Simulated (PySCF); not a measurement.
From one molecule to another.

First species: FeCp(CO)2(vinyl), C9H8FeO2 (singlet state).
Cartesian coordinates in Å at the PBE0-D3(BJ)/def2-SVP level; atoms count from 1:
```
atom  x, y, z in Å
Fe1    0.235    0.342   -0.197
C2    -0.782    0.517    1.630
C3     0.197    1.558    1.516
C4     1.466    0.951    1.387
C5     1.287   -0.471    1.422
C6    -0.100   -0.724    1.584
H7    -1.857    0.652    1.734
H8    -0.005    2.628    1.513
H9     2.415    1.472    1.267
H10    2.073   -1.220    1.346
H11   -0.572   -1.704    1.612
C12    1.489    0.336   -1.414
O13    2.315    0.321   -2.206
C14   -0.841    1.332   -1.151
O15   -1.557    1.985   -1.760
C16   -0.455   -1.260   -1.101
C17   -1.556   -1.453   -1.834
H18    0.179   -2.146   -0.935
H19   -2.263   -0.655   -2.086
H20   -1.807   -2.447   -2.225
```

Second species: C2H9Ge2NS.
InChI=1S/C2H9Ge2NS/c1-2-3-6-4-5/h2H,1,3-5H2

Levels: wB97X-D/def2-SVPD for HOMO energy, LUMO energy, HOMO–LUMO gap and static isotropic polarisability; TDDFT wB97X-D/def2-SVPD for lowest singlet excitation; TDA wB97X-D/def2-SVPD for lowest triplet excitation (Tamm–Dancoff). Geometries: PBE0-D3(BJ)/def2-SVP. Each species is one conformer at its optimised geometry, gas phase, non-relativistic unless stated. Electronic properties by PySCF.

Dipoles, sizes and rotational constants follow the conformer. The torsions of the flexible species, by atom-mapped SMILES:
- `[CH2:1]=[CH:2][GeH2:3][S:4][GeH2:5][NH2:6]`: C1–C2–Ge3–S4 117°, C2–Ge3–S4–Ge5 79°, Ge3–S4–Ge5–N6 -51°, H–N6–Ge5–S4 -72°, H–N6–Ge5–S4 160°

Task: Which of the two has the higher HOMO energy, and by how much?

Result: The first: -8.43 eV against -8.85 eV, a difference of 0.42 eV.

Task: Which has the higher LUMO energy?

Result: The second: 1.15 eV against 1.04 eV, a difference of 0.11 eV.

Task: Which has the higher HOMO–LUMO gap?

Result: The second: 10.00 eV against 9.47 eV, a difference of 0.53 eV.

Task: Which has the higher static isotropic polarisability?

Result: The first: 129.2 au against 116.7 au, a difference of 12.5 au.

Task: Which of the two has the higher T1 energy, and by how much?

Result: The second: 4.38 eV against 2.66 eV, a difference of 1.72 eV.

Task: Which has the higher S1 energy?

Result: The second: 5.70 eV against 3.32 eV, a difference of 2.38 eV.

On the first: The vertical singlet–triplet gap S1 − T1 is 0.66 eV (TDDFT singlet less Tamm–Dancoff triplet; S1: HOMO→LUMO+1, weight 0.26, beside HOMO→LUMO, weight 0.13; T1: HOMO−2→LUMO, weight 0.37, beside HOMO→LUMO, weight 0.31). S1 lies 6.15 eV below the HOMO–LUMO gap; its leading configuration is HOMO→LUMO+1, weight 0.26, beside HOMO→LUMO, weight 0.13.

On the second: S1 lies 4.30 eV below the HOMO–LUMO gap; its leading configuration is HOMO→LUMO, weight 0.83. No computed singlet falls in the visible range (750 to 380 nm, 1.65 to 3.26 eV); S1 lies 2.44 eV above its blue end. The calculation is non-relativistic and has no spin–orbit coupling, an omission that weighs most on germanium.

Timing: of two timed runs behind this (TDDFT wB97X-D/def2-SVPD; inputs of 15 to 20 atoms), the shorter took 4.5 min of wall time and the longer 5.7 min, on one thread of Arm Neoverse V1 (where recorded). Some hosts were shared with other jobs, which can slow a run.
